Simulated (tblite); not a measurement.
Compound: C₇H₈BFO.
SMILES with atom numbers: `[CH2:1]=[C:2]([CH3:3])[c:4]1[cH:5][cH:6][o:7][c:8]1[BH:9][F:10]` (hydrogens: H11, H12 on C1; H13, H14, H15 on C3; H16 on C5; H17 on C6; H18 on B9)

Computed with GFN2-xTB (tblite), gas phase: L-BFGS steps from a force-field or distance-geometry start until the largest atomic force falls under 0.01 eV/Å.

Step 10: E = -792.2866 eV
```
atom  x, y, z in Å  |  force x, y, z in eV/Å
C1      1.5931    0.8828    0.9804   -0.012   0.005  -0.037
C2      1.1024    0.1407   -0.0084    0.009  -0.110   0.046
C3      1.9860   -0.3591   -1.1210    0.004   0.015   0.036
C4     -0.2825   -0.3206   -0.0109    0.008   0.062   0.019
C5     -0.7169   -1.6258   -0.3434    0.051   0.029   0.034
C6     -2.0681   -1.6283   -0.1591   -0.001   0.017   0.000
O7     -2.5028   -0.4384    0.2390    0.059   0.074  -0.021
C8     -1.4274    0.3979    0.3364    0.032   0.058   0.028
B9     -1.5943    1.8821    0.6872    0.039  -0.019   0.024
F10    -2.7829    2.3620    1.0073   -0.014  -0.056  -0.011
H11     0.9918    1.1919    1.8175    0.015  -0.016  -0.048
H12     2.6272    1.1870    0.9818   -0.037   0.019   0.011
H13     1.4200   -0.5881   -2.0219   -0.023   0.052   0.074
H14     2.5051   -1.2647   -0.8041   -0.043  -0.006  -0.021
H15     2.7384    0.3900   -1.3525    0.022  -0.015  -0.044
H16    -0.0965   -2.4459   -0.6400   -0.035  -0.035  -0.030
H17    -2.8005   -2.4022   -0.2795   -0.017  -0.045  -0.017
H18    -0.7012    2.6450    0.6794   -0.056  -0.028  -0.041
```

Step 11: E = -792.2882 eV
```
atom  x, y, z in Å  |  force x, y, z in eV/Å
C1      1.5924    0.8835    0.9805   -0.004   0.014  -0.007
C2      1.1040    0.1383   -0.0066   -0.002  -0.085   0.046
C3      1.9859   -0.3595   -1.1203   -0.011   0.016   0.030
C4     -0.2808   -0.3220   -0.0106    0.026   0.021   0.012
C5     -0.7158   -1.6280   -0.3437    0.012   0.047   0.037
C6     -2.0685   -1.6283   -0.1598    0.043   0.031   0.000
O7     -2.4989   -0.4357    0.2381    0.007   0.036  -0.021
C8     -1.4233    0.3994    0.3364    0.034   0.017   0.017
B9     -1.5913    1.8836    0.6874   -0.020  -0.060   0.018
F10    -2.7840    2.3554    1.0067    0.012  -0.041  -0.011
H11     0.9925    1.1944    1.8181    0.003  -0.027  -0.056
H12     2.6258    1.1889    0.9839   -0.019   0.020  -0.001
H13     1.4158   -0.5859   -2.0188   -0.020   0.048   0.055
H14     2.5014   -1.2672   -0.8055   -0.018  -0.011  -0.023
H15     2.7373    0.3901   -1.3530    0.032  -0.026  -0.038
H16    -0.0943   -2.4481   -0.6431   -0.070   0.001  -0.009
H17    -2.8044   -2.4015   -0.2788    0.028   0.004  -0.013
H18    -0.7024    2.6488    0.6775   -0.034  -0.003  -0.036
```

Step 12: E = -792.2893 eV
```
atom  x, y, z in Å  |  force x, y, z in eV/Å
C1      1.5919    0.8842    0.9801    0.007   0.013   0.013
C2      1.1052    0.1352   -0.0044    0.005  -0.035   0.037
C3      1.9857   -0.3595   -1.1192   -0.008   0.006   0.015
C4     -0.2793   -0.3225   -0.0101    0.037  -0.007   0.017
C5     -0.7149   -1.6284   -0.3431    0.022   0.011   0.014
C6     -2.0678   -1.6276   -0.1603    0.009   0.029   0.003
O7     -2.4961   -0.4332    0.2371   -0.025   0.002  -0.017
C8     -1.4201    0.4007    0.3367    0.028  -0.024   0.005
B9     -1.5895    1.8837    0.6879   -0.047  -0.062   0.011
F10    -2.7846    2.3502    1.0061    0.013  -0.028  -0.005
H11     0.9928    1.1954    1.8174   -0.017  -0.024  -0.040
H12     2.6244    1.1905    0.9852    0.003   0.023  -0.011
H13     1.4126   -0.5834   -2.0157   -0.026   0.040   0.030
H14     2.4986   -1.2690   -0.8069    0.004  -0.019  -0.023
H15     2.7371    0.3896   -1.3542    0.031  -0.032  -0.023
H16    -0.0943   -2.4497   -0.6454   -0.091   0.037   0.011
H17    -2.8064   -2.4010   -0.2786    0.073   0.053  -0.008
H18    -0.7041    2.6509    0.6755   -0.015   0.016  -0.030
```

Question: Estimate the geometry and energy of step 13. (The exact step hangs on the optimiser's Hessian estimate; all steps are aligned on step 12, rigid shifts and turns removed.)

Answer: E = -792.2904 eV, largest force 0.102 eV/Å
```
atom  x, y, z in Å  |  force x, y, z in eV/Å
C1      1.5917    0.8849    0.9798    0.021   0.010   0.029
C2      1.1067    0.1317   -0.0017    0.024   0.021   0.017
C3      1.9856   -0.3594   -1.1178    0.002  -0.010  -0.002
C4     -0.2774   -0.3229   -0.0093    0.034  -0.050   0.021
C5     -0.7136   -1.6285   -0.3422   -0.041   0.017   0.012
C6     -2.0674   -1.6264   -0.1606    0.040   0.040  -0.002
O7     -2.4939   -0.4309    0.2358   -0.039  -0.020  -0.009
C8     -1.4169    0.4014    0.3372    0.009  -0.049  -0.001
B9     -1.5884    1.8827    0.6886   -0.049  -0.036   0.003
F10    -2.7852    2.3452    1.0055    0.003  -0.018   0.002
H11     0.9928    1.1959    1.8161   -0.040  -0.013  -0.011
H12     2.6231    1.1925    0.9861    0.024   0.026  -0.018
H13     1.4093   -0.5804   -2.0123   -0.033   0.031   0.005
H14     2.4961   -1.2708   -0.8086    0.019  -0.026  -0.024
H15     2.7376    0.3885   -1.3557    0.024  -0.035  -0.004
H16    -0.0961   -2.4505   -0.6472   -0.071   0.026   0.014
H17    -2.8066   -2.3996   -0.2787    0.079   0.064  -0.008
H18    -0.7061    2.6529    0.6732   -0.006   0.022  -0.024
```

The energy changes by -0.0011 eV. The first-order estimate −F·Δx gives -0.0015 eV and the mean of the old and new forces, exact on a quadratic surface, -0.0011 eV. The step makes an angle of 58° with the force vector and moves no atom by more than 0.006 Å.

What follows is the cost of the whole relaxation. The run took 0.49 s on an Arm Neoverse V1 with one thread, on a shared host.
